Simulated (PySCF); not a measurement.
Fine-structure interval along the 13-electron series

Calculated with PySCF 2.14 and a two-component X2C-1e Hamiltonian (Gaussian nucleus, no Breit or QED terms), each ion in its own even-tempered basis scaled to its charge; GMP2 freezes 1s2 and drops the highest virtual spinors. Values in cm⁻¹.

```tsv
ion	configuration	GHF (screened spin-orbit)	GMP2 (screened spin-orbit)	GHF (bare spin-orbit)
No⁸⁹⁺	[Ne] 3s2 3p1	14660000	14648000	15037000
Lr⁹⁰⁺	[Ne] 3s2 3p1	15444000	15432000	15841000
Rf⁹¹⁺	[Ne] 3s2 3p1	16268000	16256000	16685000
```

Between Z = 102 and Z = 104 the GHF (bare spin-orbit) value grows as Z to the power 5.35.
